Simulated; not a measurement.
Reactions of `BCO`.

Computed with an electronic-structure code on PBE0-D4/def2-TZVP structures; ΔE is electronic, products minus reactants. CBS: MP2 limit from def2 TZ/QZ plus the TZ coupled-cluster correction, frozen cores. This one scheme is used for every species. def2 core potentials past Kr. For I outer-core shells are correlated without core-valence functions, which leaves a few kJ/mol of doubt a bond. Each species was taken in one conformer, which may not be the lowest. Close contacts that the SMILES don't draw, and that count in the energies: O···B 1.68 Å in `BCO`.

```csv
reaction,MP2/CBS(def2) (eV),CCSD(T)/CBS(def2) (eV)
`BCO` + `C[SiH2]N` → `C[SiH2]NCO` + BH₃,0.51,0.47
`BCO` + `CBNC` → `BN(C)BC` + CH₃OH,-1.06,-1.05
`BCO` + `CBN` → `CBNCO` + BH₃,0.47,0.43
`BCO` + HI → `BI` + CH₃OH,-0.80,-0.77
`BCO` + H₂ → `BC` + H₂O,-1.29,-1.29
`BCO` + `C[SiH2]N` → `BN[SiH2]C` + CH₃OH,-1.45,-1.47
`BCO` + `NCCN` → `BNCCN` + CH₃OH,-1.67,-1.67
`BCO` + `C=C=CN` → `BNC=C=C` + CH₃OH,-1.58,-1.59
```

Largest T1 diagnostic: 0.014, for `BNC=C=C`.

Wall times of runs on species here (2 to 14 atoms): PBE0-D4/def2-TZVP relaxation (19 runs), 0.15 to 45 s each; PBE0-D4/def2-TZVP vibrational analysis (15 runs), 0.15 s to 3.8 min each. They ran on 2 to 4 threads of various Arm Neoverse and Intel Xeon processors (where recorded). Some hosts were shared, and the program was a development build.
